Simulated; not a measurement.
Es77+, 22 electrons, occupied as [Ne] 3s1.5 3p6 3d4 4f0.5 (fractional occupations, a model configuration). Calculated with a radial shooting solver on a logarithmic mesh with Libxc functionals: Dirac Kohn-Sham, PBE, spin-unpolarised, spherical densities, finite nucleus; open shells are shared between the two j in proportion to 2j + 1; Fermi nuclear charge, rms radius 5.85 fm (estimated from 0.836 A^(1/3) + 0.57 fm).

Radial electron density D(r) = 4 pi r^2 rho(r):

r (bohr)   D(r) (e/bohr)
0.000509           14.33
0.0006419          19.45
0.0008095          26.13
0.001021           34.73
0.001287           45.60
0.001624           58.98
0.002048           74.91
0.002582           93.02
0.003256           112.4
0.004107           131.2
0.005179           146.9
0.006531           156.7
0.008237           158.3
0.01039            151.9
0.0131             141.8
0.01652            136.1
0.02083            142.7
0.02628            161.4
0.03314            178.7
0.04179            174.6
0.0527             143.9
0.06646            110.2
0.08382            102.1
0.1057             110.9
0.1333             98.44
0.1681             57.74
0.212              20.77
0.2674             4.839
0.3372            0.9179
0.4252            0.1366
0.5363           0.01002
0.6763         0.0002444

D(r) has 3 maxima, at r = 0.00766, 0.0362, 0.109 bohr, and minima at 0.0167, 0.0793 bohr, inside which lie 2.14, 11.07 electrons.

The run behind this needed 0.09 s of wall time on one thread (processor not recorded).
